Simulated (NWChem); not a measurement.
```json
[
 {"": "A", "SMILES": "[I][Al]([Cl])[Cl]", "formula": "AlICl2", "geometry optimised at": "PBE0/def2-SVP"},
 {"": "B", "SMILES": "[F][Al]([Cl])[Cl]", "formula": "AlCl2F", "geometry optimised at": "PBE0/def2-SVP"},
 {"": "C", "SMILES": "[Cl][Ti]([Cl])([Cl])[Cl]", "formula": "TiCl4", "geometry optimised at": "PBE0/def2-SVP"},
 {"": "D", "SMILES": "[Cl][Zr]([Cl])([Cl])[Cl]", "formula": "ZrCl4", "geometry optimised at": "PBE0/def2-SVP"}
]
```

Problem. Rank by static isotropic polarisability, lowest first, as NWChem gives it at PBE0/def2-SVPD; def2 core potentials past Kr.

Solution. B (48.2 bohr³), A (85.3 bohr³), C (93.3 bohr³), D (96.1 bohr³)
